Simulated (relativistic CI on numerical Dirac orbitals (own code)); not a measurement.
Forbidden lines of Rn LXIV

Calculated at this level of theory: Dirac-Coulomb-Breit CI, separate exchange-only KLI orbitals for each configuration, QED by a radiative potential, unscaled Slater integrals (own radial code, finite nucleus).

Configuration list (outside the closed core [Ne]): 3s2 3p6 3d5, 3s2 3p5 3d6, 3s2 3p4 3d7, 3s 3p6 3d6, 3p6 3d7, 3s 3p5 3d7, 3s2 3p6 3d4 4s, 3s2 3p6 3d4 4p, 3s2 3p4 3d6 4s, 3s2 3p6 3d4 4d, 3s2 3p4 3d6 4p, 3s2 3p5 3d5 4s, 3s2 3p6 3d4 4f, 3s 3p5 3d6 4s, 3s2 3p5 3d5 4p, 3s 3p5 3d6 4p, 3s2 3p6 3d3 4s2, 3s 3p6 3d5 4s, 3s2 3p6 3d3 4s 4p, 3p6 3d6 4p. Levels of other configurations are missing.

| λ vac (nm) | Lower | Upper | Type | A (s⁻¹) | gf | Branching (%) |
| --- | --- | --- | --- | --- | --- | --- |
| 7.5824 | 3s2 3p6 3d5 4G_7/2 [3] | 3s2 3p6 3d5 4F_5/2 [22] | M1 | 1.13e+07 | 5.83e-05 | 27.4 |
| 7.5837 | 3s2 3p6 3d5 6S_5/2 [2] | 3s2 3p6 3d5 4P_3/2 [17] | M1 | 1.49e+07 | 5.13e-05 | 25.2 |
| 7.9269 | 3s2 3p6 3d5 4G_11/2 [12] | 3s2 3p6 3d5 2H_11/2 [30] | M1 | 2.69e+07 | 3.05e-04 | 56.8 |
| 7.9411 | 3s2 3p6 3d5 2H_11/2 [4] | 3s2 3p6 3d5 2H_9/2 [19] | M1 | 7.18e+06 | 6.78e-05 | 19.6 |
| 7.9957 | 3s2 3p6 3d5 4D_7/2 [13] | 3s2 3p6 3d5 2F_7/2 [29] | M1 | 1.68e+07 | 1.29e-04 | 26.8 |
| 8.0146 | 3s2 3p6 3d5 6S_5/2 [11] | 3s2 3p6 3d5 4P_5/2 [28] | M1 | 6.74e+07 | 3.89e-04 | 74.7 |
| 8.1119 | 3s2 3p6 3d5 6S_5/2 [2] | 3s2 3p6 3d5 4D_7/2 [13] | M1 | 9.24e+06 | 7.29e-05 | 25.0 |
| 8.1255 | 3s2 3p6 3d5 4G_9/2 [14] | 3s2 3p6 3d5 2F_7/2 [29] | M1 | 2.11e+07 | 1.67e-04 | 33.7 |
| 8.2033 | 3s2 3p6 3d5 4G_7/2 [3] | 3s2 3p6 3d5 2F_5/2 [18] | M1 | 1.18e+07 | 7.15e-05 | 35.0 |
| 8.3556 | 3s2 3p6 3d5 2G_9/2 [6] | 3s2 3p6 3d5 2H_9/2 [19] | M1 | 2.10e+07 | 2.20e-04 | 57.2 |
| 8.4260 | 3s2 3p6 3d5 4D_3/2 [5] | 3s2 3p6 3d5 4P_3/2 [17] | M1 | 2.91e+07 | 1.24e-04 | 49.3 |
| 8.4833 | 3s2 3p6 3d5 2D_5/2 [1] | 3s2 3p6 3d5 4D_3/2 [5] | M1 | 3.19e+07 | 1.38e-04 | 100.0 |
| 8.6190 | 3s2 3p6 3d5 2H_11/2 [4] | 3s2 3p6 3d5 2I_13/2 [15] | M1 | 4.67e+06 | 7.28e-05 | 99.9 |
| 8.6487 | 3s2 3p6 3d5 2D_5/2 [1] | 3s2 3p6 3d5 4G_7/2 [3] | M1 | 1.47e+07 | 1.31e-04 | 99.9 |
| 8.7454 | 3s2 3p6 3d5 4G_7/2 [3] | 3s2 3p6 3d5 4G_9/2 [14] | M1 | 1.32e+07 | 1.52e-04 | 53.4 |
| 8.7514 | 3s2 3p6 3d5 6S_5/2 [2] | 3s2 3p6 3d5 6S_5/2 [11] | M1 | 5.79e+07 | 3.99e-04 | 90.3 |
| 8.8092 | 3s2 3p6 3d5 2H_11/2 [4] | 3s2 3p6 3d5 4G_9/2 [14] | M1 | 8.47e+06 | 9.86e-05 | 34.2 |
| 8.9009 | 3s2 3p6 3d5 4G_7/2 [3] | 3s2 3p6 3d5 4D_7/2 [13] | M1 | 1.32e+07 | 1.25e-04 | 35.8 |
| 8.9758 | 3s2 3p6 3d5 2H_11/2 [4] | 3s2 3p6 3d5 4G_11/2 [12] | M1 | 2.13e+07 | 3.09e-04 | 85.9 |
| 9.5514 | 3s2 3p6 3d5 2D_5/2 [1] | 3s2 3p6 3d5 6S_5/2 [2] | M1 | 3.40e+07 | 2.79e-04 | 100.0 |

Terms are leading LS components. Brackets give the number of a level in order of energy, since labels repeat. The list gives strong lines, with weight on those to low levels, among the lowest 400 of 9879 levels, so that lines to higher ones, which can be the strongest, are missing. Levels whose partners in the same complex of configurations lie outside the list can be far off, and so can their lines. Rates are taken at the computed energies, electric ones in the length gauge.

At this charge energies of transitions that change n are usually good to better than 1 %, and those within a shell (Δn = 0) to a few per cent.

LS names give the leading component of a level, which can be under half, so a name can repeat, a term be missing and a line seem to break the LS rules.

Run time: the calculation behind this needed 17 s of wall time on one thread (processor not recorded).
